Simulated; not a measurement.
diethylamine (C$_{4}$H$_{11}$N), singlet, at a GFN2-xTB geometry; CCSD/STO-3G.

A correct input:

The input:
Input:
```yaml
crystal:
  periodic: [false, false, false]
  atoms:
    - {symbol: C, position_ang: [2.28793488, -0.62971732, 0.05843204]}
    - {symbol: C, position_ang: [0.97889408, 0.06014179, 0.41390614]}
    - {symbol: N, position_ang: [0.01613583, -0.10312717, -0.66049650]}
    - {symbol: C, position_ang: [-1.21787884, 0.64077655, -0.47850775]}
    - {symbol: C, position_ang: [-2.10878818, -0.00609987, 0.57774295]}
    - {symbol: H, position_ang: [2.10201764, -1.67465373, -0.17445240]}
    - {symbol: H, position_ang: [2.74636224, -0.15883979, -0.80929770]}
    - {symbol: H, position_ang: [2.98377511, -0.57157531, 0.89148122]}
    - {symbol: H, position_ang: [1.16993213, 1.12675942, 0.63932789]}
    - {symbol: H, position_ang: [0.56033413, -0.39976352, 1.31290617]}
    - {symbol: H, position_ang: [0.45249906, 0.17867285, -1.53367834]}
    - {symbol: H, position_ang: [-1.03058666, 1.69486633, -0.20034246]}
    - {symbol: H, position_ang: [-1.74571866, 0.63425830, -1.43585579]}
    - {symbol: H, position_ang: [-1.67942816, 0.09801198, 1.57038076]}
    - {symbol: H, position_ang: [-2.22557056, -1.06346691, 0.35737618]}
    - {symbol: H, position_ang: [-3.08753859, 0.46701373, 0.57618956]}
basis:
  gaussian:
    orbitals: STO-3G
magnetization: {spin_polarized: false}
correlation: {method: ccsd}
```

It converges to -210.10361 Eh.

Edit:
```diff
 correlation: {method: ccsd}
+total_charge: 0.5
```

### Question
What happens when this is run?

### Answer
The charge isn't a whole number. The program stops before any SCF cycle: `Error: invalid value for 'total_charge': a molecule in open space takes a whole number`.

Edit:
```diff
-    - {symbol: H, position_ang: [0.56033413, -0.39976352, 1.31290617]}
+    - {symbol: H, position_ang: [0.85332610, -0.07782980, 0.68360615]}
```

### Question
Predict the outcome of the edited job.

### Answer
Two atoms were placed far too close. The run ends without an error, but with the wrong result: -207.05279 Eh against -210.10361 Eh for the correct input (3.05 Eh).

Edit:
```diff
     orbitals: STO-3G
-magnetization: {spin_polarized: false}
+magnetization: {spin_polarized: true, initial_magnetization: 2}
 correlation: {method: ccsd}
```

### Question
Predict the outcome of the edited job.

### Answer
2 unpaired electrons were typed, another state of the same parity. The run ends without an error, but with the wrong result: -209.67165 Eh against -210.10361 Eh for the correct input (271.1 kcal/mol). Signs: <S^2> 2.01 in place of 0.00. The triplet's Hartree–Fock reference is also a saddle point, not a minimum (T1 diagnostic 0.035), so this energy need not be that of the lowest triplet.

Edit:
```diff
     orbitals: STO-3G
-magnetization: {spin_polarized: false}
+total_charge: 1
 correlation: {method: ccsd}
```

### Question
What does the program do after this edit?

### Answer
The charge was typed as 1. The run ends without an error, but with the wrong result: -209.88931 Eh against -210.10361 Eh for the correct input (134.5 kcal/mol). Signs: <S^2> 0.75 in place of 0.00.

Edit:
```diff
 magnetization: {spin_polarized: false}
-correlation: {method: ccsd}
+correlation: {method: "RI-MP2"}
```

### Question
What happens when this is run?

### Answer
The method is typed in another program's spelling. The program stops before any SCF cycle: `Error: YAML parse error: error: line 24 column 23: unknown variant 'RI-MP2', expected one of mp2, rpa, ccsd, ccsd_t, bccd, bccd_t, ccsdt, ccsdt_q, ccsdt_q_b, ccsdtq, fci, sc_nevpt2, fic_nevpt4_sd, fic_mrcisd_q, fic_mrcisd_q_relaxed`.
